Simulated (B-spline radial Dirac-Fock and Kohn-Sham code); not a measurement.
X-ray form factors of meitnerium in several charge states

Model: relativistic Hartree-Fock (Dirac-Fock) wave functions, averaged over the configuration. Program: a radial atomic solver.

Configurations: Mt⁴⁰⁺ [Xe] 4f14 5d1; Mt⁶³⁺ [Kr] 4d10; Mt⁶⁴⁺ [Kr] 4d9. The first column is f₀ of Mt⁴⁰⁺, the others are differences from it.

| s (Å⁻¹) | Mt⁴⁰⁺ | Δ Mt⁶³⁺ | Δ Mt⁶⁴⁺ |
| --- | --- | --- | --- |
| 0 | 69.000 | -23.000 | -24.000 |
| 0.1 | 68.615 | -22.727 | -23.721 |
| 0.2 | 67.482 | -21.930 | -22.906 |
| 0.3 | 65.671 | -20.669 | -21.616 |
| 0.4 | 63.285 | -19.037 | -19.945 |
| 0.5 | 60.456 | -17.147 | -18.007 |
| 0.7 | 54.018 | -13.063 | -13.805 |
| 0.9 | 47.377 | -9.248 | -9.853 |
| 1.1 | 41.237 | -6.196 | -6.659 |
| 1.4 | 33.582 | -3.230 | -3.500 |

Values without a named source are computed, but for edge energies of neutral atoms, which are taken from tables.
